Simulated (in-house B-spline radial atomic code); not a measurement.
Rn. Computed with a B-spline radial atomic code. Model: non-relativistic spherical atom: semilocal Troullier-Martins pseudo-atom, one channel per l, against all electrons, high spin, G0W0 and RPA with empty states to l = 8, local potential for every l without a channel, a model core (radius 0 = none) keeps its share of the functional.

The core holds an angular momentum without a channel of its own, so the local potential lets valence electrons into it.

Without relativity these are model numbers for so heavy an element.

What the tables leave out is listed at the end.

The pseudopotential gives back the lowest level of each angular momentum of its own functional in the configuration it was made in; a second state of the same l is only approximately right. Exact exchange, RPA and GW see the smooth pseudo-orbitals and miss the exchange with the core, for which the functional's share stands in. The column with an uncorrelated core keeps all orbitals and exact exchange, and so separates missing core correlation from pseudisation. Only the three outermost levels and the lowest empty one were computed. RPA here is direct RPA, with no exchange kernel, and its energies carry an (l + 1/2)⁻⁴ tail. A hybrid on a potential with a model core restores only its own semilocal share of the core's exchange.

Command:
```bash
python run_psgw.py task.json out
```
Settings (lengths in bohr, energies in hartree):
```
Z                      86
electrons              86
configuration          [Xe] 4f14 5d10 6s2 6p6
generated_in           [Xe] 4f14 5d10 6s2 6p6
functional             pbe,pbe
core_shells            12
radius_factor          1.3
core_correction        False
```

Time taken, with all properties: 52 s on 1 thread of Arm Neoverse N1, on a shared host.

Given: made with PBE; model core radius 0 bohr; local radius 1.442 bohr; mean-field start PBE.

Valence shells of the generating configuration: 5d, 6s, 6p.

Channel: s 2.437, p 2.754, d 1.21 (radii in bohr).

Computed: largest level miss in the spin-unpolarised generating configuration 0.001 eV; valence RPA correlation energy all-electron orbitals -1.0048 hartree; valence RPA correlation energy pseudo -1.3056 hartree; pseudo-atom RPA polarisability 31.288 bohr³.

| level | occupied | mean-field all-electron (eV) | mean-field pseudo minus all (eV) | G0W0 all-electron (eV) | G0W0 uncorrelated core minus all (eV) | G0W0 pseudo minus all (eV) | exchange self-energy all-electron (eV) | exchange self-energy pseudo (eV) |
| --- | --- | --- | --- | --- | --- | --- | --- | --- |
| 6p | 1 | -7.8301 | 0 | -11.677 | 0.051 | -0.506 | -17.571 | -16.632 |

(1) What is the all-electron RPA polarisability, core included?

Given: mean-field start PBE0.

Computed: valence RPA correlation energy pseudo -1.2453 hartree; all-electron RPA polarisability, core included 27.521 bohr³; pseudo-atom RPA polarisability 26.568 bohr³.

```
level  occupied  mean-field all-electron (eV)  mean-field pseudo minus all (eV)  G0W0 all-electron (eV)  G0W0 uncorrelated core minus all (eV)  G0W0 pseudo minus all (eV)  exchange self-energy all-electron (eV)  exchange self-energy pseudo (eV)
   6p         1                       -9.0281                            -0.084                 -11.891                                  0.054                      -0.422                                 -17.576                            -16.94
```

(2) What is the valence RPA correlation energy all-electron orbitals?

Given: mean-field start Hartree-Fock.

Computed: valence RPA correlation energy all-electron orbitals -0.82085 hartree; all-electron RPA polarisability, core included 21.852 bohr³; pseudo-atom RPA polarisability 18.873 bohr³.

```
level  occupied  mean-field all-electron (eV)  mean-field pseudo minus all (eV)  G0W0 all-electron (eV)  G0W0 uncorrelated core minus all (eV)  G0W0 pseudo minus all (eV)  exchange self-energy all-electron (eV)  exchange self-energy pseudo (eV)
   6p         1                       -11.647                            -0.562                 -12.317                                  0.056                       0.042                                 -17.347                           -17.685
   6s         1                       -23.783                            -0.305                 -22.239                                  0.098                      -0.205                                 -23.339                           -22.637
```

(3) What is the valence RPA correlation energy pseudo?

Results:

(1) 31.361 bohr³.

(2) -0.95032 hartree.

(3) -1.0995 hartree.

Among the listed levels the largest G0W0 shift of the pseudo-atom is -0.51 eV, for 6p on the PBE start, while leaving the core uncorrelated moves that level by +0.05 eV. So pseudisation and the lost core exchange, not the missing core correlation, make the error. Not in the tables (levels of low weight, unsolved or above zero; the highest and the empty levels are kept at any weight): on PBE the G0W0 levels 6s (pseudo minus all -0.08 eV, weights 0.10 and 0.08), 5d (pseudo minus all +3.46 eV, weights 0.33 and -0.09); on PBE0 the G0W0 levels 6s (pseudo minus all -0.97 eV, weights 0.15 and 0.23), 5d (pseudo minus all +4.56 eV, weights 0.31 and 0.70); on Hartree-Fock the G0W0 levels 5d (pseudo minus all +6.99 eV, weights 0.09 and 0.16).
